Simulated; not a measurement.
The numbers below are computed, except where a source is named.
Excited configurations of Ac XLIV: one electron is placed in a higher orbital outside [Kr] 4d9. The ground configuration is [Kr] 4d10. Code: a radial shooting solver on a logarithmic mesh with Libxc functionals. Model: scalar-relativistic Kohn-Sham, SCAN, spin-polarised, spherical densities, finite nucleus; open shells are filled with parallel spins first (spin-orbit coupling, left out, can overturn this in heavy ions); meta-GGA in the generalised Kohn-Sham scheme; Fermi nuclear charge, rms radius 5.6697 fm. Excitation = E - E(ground); binding = E(ion) - E, where the ion is the core of charge +44; n* = 44/sqrt(2 binding) in atomic units. These energies are relativistic, and a one-electron ion of charge +44 with no core already has n* below n in this formula (scalar-relativistic equation, point nucleus: 4f 3.995, 5s 4.955, 5p 4.973, 5d 4.987, 5f 4.993, 6p 5.972, 6d 5.986, 6f 5.992, 7p 6.971, 7d 6.985, 7f 6.991). The quantum defect is therefore taken as that value minus n*, so that it holds no relativistic shift of the bare ion.

outer orbital  excitation (eV)  binding (eV)     n*  quantum defect  eigenvalue (eV)  <r> (bohr)
4f                      301.55        2019.0  3.612           0.383          -1984.1      0.3112
5s                      699.11        1621.4  4.031           0.924          -1606.2      0.5608
5p                      836.77        1483.8  4.213           0.760          -1469.1      0.5917
5d                      979.76        1340.8  4.432           0.555          -1325.7      0.6113
5f                      1113.0        1207.5  4.671           0.322          -1191.6      0.6086
6p                      1356.1        964.45  5.226           0.746          -955.37      0.9169
6d                      1432.7        887.82  5.447           0.539          -878.73      0.9510
6f                      1502.8        817.73  5.676           0.316          -808.11      0.9632
7p                      1642.2        678.32  6.232           0.740          -672.16       1.308
7d                      1688.0        632.50  6.453           0.532          -626.34       1.358
7f                      1729.6        590.89  6.677           0.314          -584.41       1.385

The Delta-SCF ionisation energy is 2320.5 eV (NIST Atomic Spectra Database: 2298 eV, theoretical). Self-interaction in the functional shifts the binding energies and quantum defects, so they are the method's values and not measured ones. Open shells are spherical and high-spin; term and fine-structure splittings are not resolved. Spin-orbit splitting is averaged out at the scalar-relativistic level.

Timing: 13 timed runs behind this took 0.15 to 0.24 s of wall time each (median 0.16 s), on one thread (processor not recorded).
